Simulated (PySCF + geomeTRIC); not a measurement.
Species: [Mo(Cl)(NH2)5] (charge 0, multiplicity 1).

Question: Give a relaxed geometry from TPSS-D3(BJ)/def2-SVP (PySCF + geomeTRIC).

Answer: Several could match; the one computed here: the end point of this relaxation, one of several conformers.
Z-matrix (Å, degrees):
```
Mo
N 1 1.9752
H 2 1.0229 1 123.08
H 2 1.0232 3 112.43 1 171.99
N 1 1.9780 2 90.96 3 -177.00
H 5 1.0209 1 124.47 2 -89.95
H 5 1.0223 6 111.72 1 178.86
N 1 1.9809 2 111.58 3 -97.42
H 8 1.0221 1 128.19 2 -122.35
H 8 1.0243 9 111.67 7 -146.62
N 1 1.9827 2 87.91 3 97.45
H 11 1.0233 1 122.59 2 13.07
H 11 1.0250 12 110.48 1 -158.78
N 1 2.0043 2 153.70 3 38.32
H 14 1.0232 1 118.99 2 -119.19
H 14 1.0246 15 109.04 1 -145.01
Cl 1 2.4447 2 78.51 3 -17.04
```
